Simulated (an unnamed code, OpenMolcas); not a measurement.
# A ladder of methods for C3H2F4 ((1e)-1,3,3,3-tetrafluoro-1-propene)

C3H2F4 has 9 atoms, charge 0, and is taken as a singlet. As SMILES, `F/C=C/C(F)(F)F`. The coordinates come from a PBE0-D4/def2-TZVP relaxation.

```xyz
9

F     0.5903   -2.0588    1.4191
C     0.5525   -1.1568    0.4487
C    -0.2454   -0.1088    0.5116
C    -0.2890    0.9029   -0.5748
F    -1.5193    1.0003   -1.0993
F     0.0308    2.1220   -0.1170
F     0.5510    0.6209   -1.5783
H     1.2303   -1.3801   -0.3663
H    -0.9013    0.0584    1.3562
```

Each level gives the HOMO–LUMO gap (eV). The values are calculated.

```csv
level,kind,program,value (eV),CPU time
"HF/6-31G* (RICD fitting, Cartesian functions)",Hartree–Fock,OpenMolcas,15.25,–
SVWN5/6-31G* (spherical functions),LDA,OpenMolcas,5.57,–
PBE/6-31G* (spherical functions),GGA,unnamed code,5.63,8.2 s
M06-L/6-31G* (spherical functions),meta-GGA,OpenMolcas,6.12,–
r2SCAN0/6-31G* (spherical functions),hybrid meta-GGA,unnamed code,8.35,21 s
HSE06/6-31G* (spherical functions),range-separated hybrid,unnamed code,7.25,12 s
B2PLYP/6-31G* (spherical functions),double hybrid,unnamed code,10.73,15 s
PBE-QIDH/6-31G* (spherical functions),double hybrid,unnamed code,12.31,15 s
```

The values span 5.57 to 15.25 eV. Orbital gaps aren't excitation energies, and those of double hybrids come from the SCF part alone; they tend to grow with the share of exact exchange. CPU times are rough (shared hosts, several kinds of processor): they show what a rung costs within a factor of a few.

Hardware for the timed runs behind this: one thread of various AMD EPYC, Arm Neoverse and Intel Xeon processors. The machines were shared, and the unnamed code was a development build.
